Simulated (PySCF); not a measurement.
PySCF input file for trichloro(chlorosilyl)silane (Cl4H2Si2), SMILES Cl[Si](Cl)([SiH2]Cl)Cl, PBE/def2-TZVP. Geometry: ωB97X-D3(BJ)/def2-SVP. Other conformers were not sampled.

```python
import numpy as np
from pyscf import gto, scf, dft, lo
from pyscf.data import radii
from pyscf.prop.polarizability import rks as pol

mol = gto.M(
    atom='''
    Si    1.21319037    1.35395637   -0.00000002
    Cl   -0.18341820    2.87575977    0.00000001
    Si    0.00655485   -0.61772072   -0.00000000
    Cl   -1.17817183   -0.71890863    1.66465250
    Cl   -1.17817186   -0.71890862   -1.66465247
    Cl    1.29379432   -2.21416668   -0.00000001
    H     2.05250785    1.44425579    1.22181994
    H     2.05250781    1.44425578   -1.22181999
    ''',
    basis='def2-TZVP',
    charge=0,
    spin=0,
    symmetry=True,
    max_memory=1600,
    verbose=4,
)
mf = dft.RKS(mol, xc='pbe').density_fit(auxbasis='def2-universal-jkfit')
mf.grids.level = 3
mf.conv_tol = 1e-10
mf.max_cycle = 100
mf.kernel()
mf.analyze()

# [left out here: the lines that compute and print the populations, bond orders and multipoles]
```

Output:

```
[...]
MO #187 (A' #114), energy= 2.15699286937219 occ= 0
MO #188 (A" #74), energy= 2.17345473570557 occ= 0
MO #189 (A" #75), energy= 2.183665656128 occ= 0
MO #190 (A' #115), energy= 2.18934714631763 occ= 0
MO #191 (A' #116), energy= 2.20563972055121 occ= 0
MO #192 (A" #76), energy= 2.22257008918324 occ= 0
MO #193 (A' #117), energy= 2.23727159880206 occ= 0
MO #194 (A' #118), energy= 2.27620504787183 occ= 0
MO #195 (A' #119), energy= 2.33902734698582 occ= 0
MO #196 (A" #77), energy= 2.34334777228846 occ= 0
MO #197 (A' #120), energy= 2.37018760670647 occ= 0
MO #198 (A" #78), energy= 2.40529230380611 occ= 0
MO #199 (A' #121), energy= 2.41919997679374 occ= 0
MO #200 (A" #79), energy= 2.47693009838628 occ= 0
MO #201 (A' #122), energy= 2.48302461333712 occ= 0
MO #202 (A' #123), energy= 2.51161312870943 occ= 0
MO #203 (A" #80), energy= 2.52707209107586 occ= 0
MO #204 (A" #81), energy= 2.54205759488839 occ= 0
MO #205 (A' #124), energy= 2.55018401582826 occ= 0
MO #206 (A' #125), energy= 2.6006056287806 occ= 0
MO #207 (A" #82), energy= 2.76606489908676 occ= 0
MO #208 (A' #126), energy= 2.82386231801255 occ= 0
MO #209 (A" #83), energy= 2.9129753723105 occ= 0
MO #210 (A' #127), energy= 2.91427280418028 occ= 0
MO #211 (A" #84), energy= 6.01751581488747 occ= 0
MO #212 (A' #128), energy= 6.06164104106617 occ= 0
MO #213 (A' #129), energy= 6.09734953665464 occ= 0
MO #214 (A" #85), energy= 6.11836151744668 occ= 0
MO #215 (A' #130), energy= 6.13814993518504 occ= 0
MO #216 (A' #131), energy= 6.21854969901103 occ= 0
MO #217 (A' #132), energy= 10.0699344305005 occ= 0
MO #218 (A' #133), energy= 10.3445818339881 occ= 0
MO #219 (A" #86), energy= 10.5182585824324 occ= 0
MO #220 (A' #134), energy= 10.5294133055262 occ= 0
MO #221 (A" #87), energy= 10.5398786119601 occ= 0
MO #222 (A" #88), energy= 10.5478231600013 occ= 0
MO #223 (A' #135), energy= 10.5494338984871 occ= 0
MO #224 (A' #136), energy= 10.5661199334279 occ= 0
MO #225 (A" #89), energy= 10.5676176352453 occ= 0
MO #226 (A' #137), energy= 10.5951038802116 occ= 0
MO #227 (A' #138), energy= 10.9107241313886 occ= 0
MO #228 (A" #90), energy= 10.9148986173471 occ= 0
MO #229 (A' #139), energy= 11.0453949525747 occ= 0
MO #230 (A' #140), energy= 11.2850566623212 occ= 0
MO #231 (A' #141), energy= 24.6389949478996 occ= 0
MO #232 (A" #91), energy= 24.7118164146202 occ= 0
MO #233 (A' #142), energy= 24.7566497720318 occ= 0
MO #234 (A' #143), energy= 24.9181729838358 occ= 0
 ** Mulliken pop on meta-lowdin orthogonal AOs  **
 ** Mulliken pop  **
pop of  0 Si 1s           1.99998
pop of  0 Si 2s           1.99957
pop of  0 Si 3s           1.12222
pop of  0 Si 4s           0.00541
pop of  0 Si 5s           0.00028
pop of  0 Si 2px          1.99978
pop of  0 Si 2py          1.99978
pop of  0 Si 2pz          1.99980
pop of  0 Si 3px          0.76374
pop of  0 Si 3py          0.71286
pop of  0 Si 3pz          0.90580
pop of  0 Si 4px          0.01184
pop of  0 Si 4py          0.01207
pop of  0 Si 4pz          0.01062
pop of  0 Si 5px          0.00048
pop of  0 Si 5py          0.00048
pop of  0 Si 5pz          0.00052
pop of  0 Si 6px          0.00006
pop of  0 Si 6py          0.00004
pop of  0 Si 6pz          0.00008
pop of  0 Si 3dxy         0.00994
pop of  0 Si 3dyz         0.00576
pop of  0 Si 3dz^2        0.00792
pop of  0 Si 3dxz         0.01035
pop of  0 Si 3dx2-y2      0.01095
pop of  0 Si 4dxy         0.00188
pop of  0 Si 4dyz         0.00065
pop of  0 Si 4dz^2        0.00126
pop of  0 Si 4dxz         0.00310
pop of  0 Si 4dx2-y2      0.00160
pop of  0 Si 4f-3         0.00064
pop of  0 Si 4f-2         0.00042
pop of  0 Si 4f-1         0.00037
pop of  0 Si 4f+0         0.00038
pop of  0 Si 4f+1         0.00192
pop of  0 Si 4f+2         0.00024
pop of  0 Si 4f+3         0.00143
pop of  1 Cl 1s           1.99999
pop of  1 Cl 2s           1.99963
pop of  1 Cl 3s           1.86368
pop of  1 Cl 4s           0.00125
pop of  1 Cl 5s           0.00021
pop of  1 Cl 2px          1.99988
pop of  1 Cl 2py          1.99988
pop of  1 Cl 2pz          1.99989
pop of  1 Cl 3px          1.73717
pop of  1 Cl 3py          1.70288
pop of  1 Cl 3pz          1.92783
pop of  1 Cl 4px          0.00249
pop of  1 Cl 4py          0.00229
pop of  1 Cl 4pz          0.00183
pop of  1 Cl 5px          0.00027
pop of  1 Cl 5py          0.00028
pop of  1 Cl 5pz          0.00014
pop of  1 Cl 6px          0.00016
pop of  1 Cl 6py          0.00013
pop of  1 Cl 6pz          0.00014
pop of  1 Cl 3dxy         0.00839
pop of  1 Cl 3dyz         0.00202
pop of  1 Cl 3dz^2        0.00305
pop of  1 Cl 3dxz         0.00164
pop of  1 Cl 3dx2-y2      0.00401
pop of  1 Cl 4dxy         0.00035
pop of  1 Cl 4dyz         0.00030
pop of  1 Cl 4dz^2        0.00016
pop of  1 Cl 4dxz         0.00015
pop of  1 Cl 4dx2-y2      0.00045
pop of  1 Cl 4f-3         0.00042
pop of  1 Cl 4f-2         0.00021
pop of  1 Cl 4f-1         0.00021
pop of  1 Cl 4f+0         0.00013
pop of  1 Cl 4f+1         0.00018
pop of  1 Cl 4f+2         0.00001
pop of  1 Cl 4f+3         0.00048
pop of  2 Si 1s           1.99998
pop of  2 Si 2s           1.99960
pop of  2 Si 3s           1.05890
pop of  2 Si 4s           0.00894
pop of  2 Si 5s           0.00029
pop of  2 Si 2px          1.99980
pop of  2 Si 2py          1.99981
pop of  2 Si 2pz          1.99979
pop of  2 Si 3px          0.68930
pop of  2 Si 3py          0.77685
pop of  2 Si 3pz          0.61854
pop of  2 Si 4px          0.01337
pop of  2 Si 4py          0.01285
pop of  2 Si 4pz          0.01398
pop of  2 Si 5px          0.00099
pop of  2 Si 5py          0.00062
pop of  2 Si 5pz          0.00095
pop of  2 Si 6px          0.00005
pop of  2 Si 6py          0.00005
pop of  2 Si 6pz          0.00005
pop of  2 Si 3dxy         0.01531
pop of  2 Si 3dyz         0.01444
pop of  2 Si 3dz^2        0.01623
pop of  2 Si 3dxz         0.01229
pop of  2 Si 3dx2-y2      0.01328
pop of  2 Si 4dxy         0.00355
pop of  2 Si 4dyz         0.00144
pop of  2 Si 4dz^2        0.00328
pop of  2 Si 4dxz         0.00451
pop of  2 Si 4dx2-y2      0.00195
pop of  2 Si 4f-3         0.00084
pop of  2 Si 4f-2         0.00106
pop of  2 Si 4f-1         0.00022
pop of  2 Si 4f+0         0.00119
pop of  2 Si 4f+1         0.00254
pop of  2 Si 4f+2         0.00029
pop of  2 Si 4f+3         0.00150
pop of  3 Cl 1s           1.99999
pop of  3 Cl 2s           1.99963
pop of  3 Cl 3s           1.86294
pop of  3 Cl 4s           0.00197
pop of  3 Cl 5s           0.00022
pop of  3 Cl 2px          1.99988
pop of  3 Cl 2py          1.99989
pop of  3 Cl 2pz          1.99988
pop of  3 Cl 3px          1.78140
pop of  3 Cl 3py          1.90772
pop of  3 Cl 3pz          1.65418
pop of  3 Cl 4px          0.00210
pop of  3 Cl 4py          0.00262
pop of  3 Cl 4pz          0.00232
pop of  3 Cl 5px          0.00031
pop of  3 Cl 5py          0.00016
pop of  3 Cl 5pz          0.00047
pop of  3 Cl 6px          0.00013
pop of  3 Cl 6py          0.00020
pop of  3 Cl 6pz          0.00012
pop of  3 Cl 3dxy         0.00178
pop of  3 Cl 3dyz         0.00270
pop of  3 Cl 3dz^2        0.00595
pop of  3 Cl 3dxz         0.00894
pop of  3 Cl 3dx2-y2      0.00211
pop of  3 Cl 4dxy         0.00023
pop of  3 Cl 4dyz         0.00041
pop of  3 Cl 4dz^2        0.00051
pop of  3 Cl 4dxz         0.00048
pop of  3 Cl 4dx2-y2      0.00020
pop of  3 Cl 4f-3         0.00006
pop of  3 Cl 4f-2         0.00024
pop of  3 Cl 4f-1         0.00015
pop of  3 Cl 4f+0         0.00031
pop of  3 Cl 4f+1         0.00074
pop of  3 Cl 4f+2         0.00038
pop of  3 Cl 4f+3         0.00006
pop of  4 Cl 1s           1.99999
pop of  4 Cl 2s           1.99963
pop of  4 Cl 3s           1.86294
pop of  4 Cl 4s           0.00197
pop of  4 Cl 5s           0.00022
pop of  4 Cl 2px          1.99988
pop of  4 Cl 2py          1.99989
pop of  4 Cl 2pz          1.99988
pop of  4 Cl 3px          1.78140
pop of  4 Cl 3py          1.90772
pop of  4 Cl 3pz          1.65418
pop of  4 Cl 4px          0.00210
pop of  4 Cl 4py          0.00262
pop of  4 Cl 4pz          0.00232
pop of  4 Cl 5px          0.00031
pop of  4 Cl 5py          0.00016
pop of  4 Cl 5pz          0.00047
pop of  4 Cl 6px          0.00013
pop of  4 Cl 6py          0.00020
pop of  4 Cl 6pz          0.00012
pop of  4 Cl 3dxy         0.00178
pop of  4 Cl 3dyz         0.00270
pop of  4 Cl 3dz^2        0.00595
pop of  4 Cl 3dxz         0.00894
pop of  4 Cl 3dx2-y2      0.00211
pop of  4 Cl 4dxy         0.00023
pop of  4 Cl 4dyz         0.00041
pop of  4 Cl 4dz^2        0.00051
pop of  4 Cl 4dxz         0.00048
pop of  4 Cl 4dx2-y2      0.00020
pop of  4 Cl 4f-3         0.00006
pop of  4 Cl 4f-2         0.00024
pop of  4 Cl 4f-1         0.00015
pop of  4 Cl 4f+0         0.00031
pop of  4 Cl 4f+1         0.00074
pop of  4 Cl 4f+2         0.00038
pop of  4 Cl 4f+3         0.00006
pop of  5 Cl 1s           1.99999
pop of  5 Cl 2s           1.99963
pop of  5 Cl 3s           1.86434
pop of  5 Cl 4s           0.00194
pop of  5 Cl 5s           0.00022
pop of  5 Cl 2px          1.99988
pop of  5 Cl 2py          1.99988
pop of  5 Cl 2pz          1.99989
pop of  5 Cl 3px          1.75744
pop of  5 Cl 3py          1.68559
pop of  5 Cl 3pz          1.90631
pop of  5 Cl 4px          0.00247
pop of  5 Cl 4py          0.00249
pop of  5 Cl 4pz          0.00166
pop of  5 Cl 5px          0.00035
pop of  5 Cl 5py          0.00048
pop of  5 Cl 5pz          0.00015
pop of  5 Cl 6px          0.00017
pop of  5 Cl 6py          0.00013
pop of  5 Cl 6pz          0.00013
pop of  5 Cl 3dxy         0.00888
pop of  5 Cl 3dyz         0.00273
pop of  5 Cl 3dz^2        0.00344
pop of  5 Cl 3dxz         0.00184
pop of  5 Cl 3dx2-y2      0.00429
pop of  5 Cl 4dxy         0.00044
pop of  5 Cl 4dyz         0.00036
pop of  5 Cl 4dz^2        0.00020
pop of  5 Cl 4dxz         0.00023
pop of  5 Cl 4dx2-y2      0.00058
pop of  5 Cl 4f-3         0.00043
pop of  5 Cl 4f-2         0.00024
pop of  5 Cl 4f-1         0.00027
pop of  5 Cl 4f+0         0.00016
pop of  5 Cl 4f+1         0.00018
pop of  5 Cl 4f+2         0.00003
pop of  5 Cl 4f+3         0.00059
pop of  6 H 1s            1.04777
pop of  6 H 2s            0.00444
pop of  6 H 3s            0.00093
pop of  6 H 2px           0.00108
pop of  6 H 2py           0.00018
pop of  6 H 2pz           0.00266
pop of  7 H 1s            1.04777
pop of  7 H 2s            0.00444
pop of  7 H 3s            0.00093
pop of  7 H 2px           0.00108
pop of  7 H 2py           0.00018
pop of  7 H 2pz           0.00266
 [note: PySCF takes these on meta-Lowdin orbitals]
 ** Mulliken atomic charges  **
charge of    0Si =      0.39580
charge of    1Cl =     -0.26216
charge of    2Si =      0.71136
charge of    3Cl =     -0.24140
charge of    4Cl =     -0.24140
charge of    5Cl =     -0.24807
charge of    6H =     -0.05706
charge of    7H =     -0.05706
Dipole moment(X, Y, Z, Debye):  1.18501,  0.24719,  0.00000
Mulliken charges [ 0.2066 -0.2022  0.4787 -0.1619 -0.1619 -0.1701  0.0055  0.0055] spin [0. 0. 0. 0. 0. 0. 0. 0.]
lowdin charges [-0.1618  0.237  -0.8961  0.2892  0.2892  0.2799 -0.0187 -0.0187] spin [0. 0. 0. 0. 0. 0. 0. 0.]
meta_lowdin charges [ 0.3958 -0.2622  0.7114 -0.2414 -0.2414 -0.2481 -0.0571 -0.0571] spin [0. 0. 0. 0. 0. 0. 0. 0.]
IAO charges [ 0.4813 -0.287   0.7861 -0.2668 -0.2668 -0.2738 -0.0864 -0.0864] spin [0. 0. 0. 0. 0. 0. 0. 0.]
bond order Si1-Cl2: Mayer 1.175, Wiberg (Lowdin) 1.860
bond order Si1-Si3: Mayer 0.887, Wiberg (Lowdin) 1.089
bond order Si3-Cl4: Mayer 1.213, Wiberg (Lowdin) 1.889
bond order Si3-Cl5: Mayer 1.213, Wiberg (Lowdin) 1.889
bond order Si3-Cl6: Mayer 1.198, Wiberg (Lowdin) 1.877
bond order Si1-H7: Mayer 0.911, Wiberg (Lowdin) 0.933
bond order Si1-H8: Mayer 0.911, Wiberg (Lowdin) 0.933
dipole / D [1.185  0.2472 0.    ] traceless quadrupole (Buckingham) / D A [[ 3.0302  1.9219  0.    ]
 [ 1.9219 -3.37   -0.    ]
 [ 0.     -0.      0.3397]]
ESP charges [ 0.0703 -0.0764 -0.0528 -0.0061 -0.0061 -0.0075  0.0393  0.0393]
Isotropic polarizability 100.534001797
Polarizability anisotropy 16.2532104655
 [note: both in bohr^3; PySCF takes this anisotropy from the diagonal elements only, leaving out the xy element of -3.18, so the full anisotropy is somewhat larger]
```

The run converged.

Cost: very roughly 2.5 core-minutes.
